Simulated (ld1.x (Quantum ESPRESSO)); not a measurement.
## neptunium (Np): TM pseudisation with PBE, scalar-relativistic reference atom.

ld1.x (Quantum ESPRESSO) 7.5 input, shortened:

```
&input
   title='Np', zed=93., rel=1, dft='PBE', iswitch=3,
   config='[Rn] 5f4 6d1 7s0 7p0'
 /
 &inputp
   pseudotype=2, tm=.true., lloc=3,
   nlcc=.true., rcore=0.60
 /
4
6S  1  0   2.00   0.00  2.25  2.25  0.0
6P  2  1   6.00   0.00  1.90  1.90  0.0
6D  3  2   1.00   0.00  3.45  3.45  0.0
5F  4  3   4.00   0.00  1.20  1.20  0.0
 &test
   configts(1)='5f4 6s2 6p6 6d1 7s0 7p0'
 /
```

Poles of the logarithmic derivatives, all-electron (AE) and pseudo (PS). s: poles at -0.2, 4.5 (AE) and -0.6, 2.1 (PS) Ry. p: poles at -2.7, 0.9 (AE) and -2.7, 0.9 (PS) Ry. d: poles at -0.7, 2.8 (AE) and -0.7, 2.7 (PS) Ry. f: poles at -1.3, 1.4 (AE) and -1.3, 1.4 (PS) Ry. Test radius 3.76 bohr.

- Cutoffs needed: 140 Ry and 160 Ry (the cutoffs (Ry, on a coarse ladder) from which the occupation-weighted sum of valence levels, in a spherical-Bessel basis at the reference potential, stays within 10 and 1 mRy of its value at 400 Ry)
- Ghost test: ghost states, extra bound levels that the all-electron valence spectrum of the same l lacks: s at -306.0 eV, p at -192.0 eV, d at -59.9 eV, s at -16.2 eV; a true bound ghost makes a file unfit for plane-wave use (spherical-Bessel basis up to 400 Ry, 20 bohr box)
- Configuration tests: 4 of 7 tests not solved or not reliable; not counted: 5f4 6s2 6p6 6d1 7s2 7p0 (solver errors, printed error -1524 eV); 5f3 6s2 6p6 6d2 7s1 7p0 (solver errors, printed error -843 eV); 5f4 6s2 6p6 6d1 7s1 7p0 (solver errors, printed error -2.8 eV); 1 more

The calculation behind this took 6 s of wall time on one thread (processor not recorded).
